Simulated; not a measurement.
`B[SiH](F)[SeH]` + `CC(C)N` → `BNC(C)C` + `F[SiH2][SeH]`  (cleavage of the B–Si bond)

Gas-phase electronic energies from the program, PBE0-D4/def2-TZVP geometries. CCSD(T)/CBS adds triple-zeta CCSD(T) − MP2 to the extrapolated MP2 energy (def2 sets, frozen cores). Functionals use def2-TZVPP. B3LYP here is the variant with VWN-RPA as its local correlation; programs differ in this. For Se outer-core shells are correlated without core-valence functions, which leaves a few kJ/mol of doubt a bond. Scalar relativity is left out up to krypton. Each species was taken in one conformer, which may not be the lowest. Close contacts that the SMILES don't draw, and that count in the energies: Se···B 2.25 Å in `B[SiH](F)[SeH]`.

`B[SiH](F)[SeH]`:

Z-matrix (Å, degrees):
```
B
Se 1 2.248
Si 1 1.929 2 69.6
H 1 1.198 2 103.2 3 110.2
H 1 1.192 2 109.2 3 -119.2
H 2 1.470 1 95.0 3 85.4
F 3 1.597 1 125.1 2 -94.7
H 3 1.480 1 127.9 2 90.8
```

`CC(C)N`:

```xyz
13

C     0.282   -1.284    0.448
C    -0.311    0.083    0.163
C     0.763    1.154    0.117
N    -0.991    0.042   -1.127
H    -0.496   -2.052    0.483
H     0.991   -1.557   -0.338
H     0.802   -1.292    1.408
H    -1.000    0.332    0.988
H     1.297    1.214    1.068
H     0.331    2.138   -0.086
H     1.482    0.931   -0.676
H    -1.732   -0.647   -1.116
H    -1.420    0.937   -1.331
```

`BNC(C)C`:

Cartesian coordinates in Å:
```
B -1.003 -1.519 -1.389
N -0.236 -1.011 -0.357
C -0.032 0.385 -0.013
C -0.546 0.676 1.388
C 1.431 0.771 -0.162
H -1.585 -0.757 -2.108
H -1.062 -2.706 -1.536
H 0.259 -1.647 0.253
H -0.624 0.960 -0.732
H -0.423 1.733 1.637
H -1.603 0.420 1.475
H 0.008 0.093 2.131
H 1.780 0.582 -1.179
H 1.581 1.829 0.067
H 2.055 0.191 0.525
```

`F[SiH2][SeH]`:

Z-matrix (Å, degrees):
```
Si
Se 1 2.258
F 1 1.598 2 112.3
H 1 1.479 2 110.7 3 -119.2
H 1 1.479 2 106.0 3 117.8
H 2 1.469 1 92.7 3 77.5
```

Problem. Is it downhill or uphill in electronic energy at CCSD(T)/CBS, and by how much? (Best estimate.)

Solution. The calculation gave: Downhill: ΔE = -39.2 kcal/mol.

Problem. What do these levels give: PBE-D4, PBE0-D4, B3LYP-D4, B2PLYP, r2SCAN, PBE0, HF/def2-TZVPP, MP2/def2-TZVPP, SCS-MP2/def2-TZVPP, HF/def2-QZVPP, MP2/def2-QZVPP, CCSD/CBS(def2)? (An estimate is asked.)

Solution. Computed: PBE-D4 -32.3, PBE0-D4 -34.9, B3LYP-D4 -40.1, B2PLYP -40.7, r2SCAN -35.8, PBE0 -35.1, HF/def2-TZVPP -51.0, MP2/def2-TZVPP -38.9, SCS-MP2/def2-TZVPP -41.2, HF/def2-QZVPP -51.4, MP2/def2-QZVPP -39.1, CCSD/CBS(def2) -40.9 kcal/mol.

Largest T1 diagnostic among the species: 0.011.

From PBE to PBE0 (25 % exact exchange), in def2-TZVPP and without D4, ΔE moves by −2.4 kcal/mol. In def2-TZVPP, CCSD(T) changes the Hartree–Fock value by +12.0 kcal/mol (the triples alone add +1.7 kcal/mol) and MP2 changes it by +12.2 kcal/mol.

Wall times of runs on species here (6 to 15 atoms): PBE-D4/def2-TZVPP single point (4 runs), 2.1 to 4.5 s each; PBE0-D4/def2-TZVPP single point (4 runs), 2.2 to 4.2 s each; B3LYP-D4/def2-TZVPP single point (4 runs), 3.4 to 6 s each; MP2/def2-QZVPP single point (4 runs), 18 to 27 s each; CCSD(T)/def2-TZVPP single point (4 runs), 60 s to 11 min each; PBE0-D4/def2-TZVP vibrational analysis (3 runs), 82 s to 2.9 min each. They ran on 2 to 4 threads of Arm Neoverse V1 or Arm Neoverse V2 (where recorded). Some hosts were shared, and the program was a development build.
